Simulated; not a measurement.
No+, configuration [Rn] 5f14 7s1. Method: non-relativistic Kohn-Sham, PBE, spin-polarised, spherical densities, point nucleus; open shells are filled with parallel spins first (spin-orbit coupling, left out, can overturn this in heavy ions); relativity is left out, which matters for an element this heavy; computed with a radial shooting solver on a logarithmic mesh with Libxc functionals.

Radial electron density D(r) = 4 pi r^2 rho(r):

```
   r/bohr * D(r) (the largest magnitude, 193, reaches the edge; | marks zero)
 0.001521 |    *
 0.001799 |     *
 0.002112 |       *
 0.002478 |         *
 0.002908 |            *
 0.003413 |               *
 0.004037 |                   *
 0.004737 |                       *
 0.005559 |                          *
 0.006524 |                              *
 0.007717 |                                  *
 0.009056 |                                    *
  0.01063 |                                     *
  0.01247 |                                     *
  0.01464 |                                    *
  0.01731 |                                  *
  0.02032 |                                   *
  0.02384 |                                     *
  0.02798 |                                         *
  0.03283 |                                               *
  0.03884 |                                                    *
  0.04558 |                                                      *
  0.05349 |                                                    *
  0.06277 |                                                 *
  0.07366 |                                               *
  0.08714 |                                                 *
   0.1023 |                                                     *
     0.12 |                                                     *
   0.1408 |                                                *
   0.1653 |                                         *
   0.1955 |                                     *
   0.2294 |                                        *
   0.2692 |                                         *
   0.3159 |                                   *
   0.3707 |                        *
   0.4386 |               *
   0.5146 |              *
   0.6039 |               *
   0.7087 |              *
   0.8317 |           *
   0.9839 |       *
    1.155 |    *
    1.355 |   *
     1.59 |  *
    1.881 | *
    2.207 |*
     2.59 *
     3.04 *
    3.567 *
     4.22 *
    4.952 *
    5.811 *
    6.819 *
    8.002 *
    9.466 *
    11.11 *
```

D(r) has 5 maxima, at r = 0.0112, 0.0456, 0.113, 0.259, 0.619 bohr, and minima at 0.0186, 0.0743, 0.194, 0.491 bohr, inside which lie 1.88, 11.41, 31.46, 62.03 electrons.

The calculation behind this took 0.53 s (wall time) on one thread (processor not recorded).
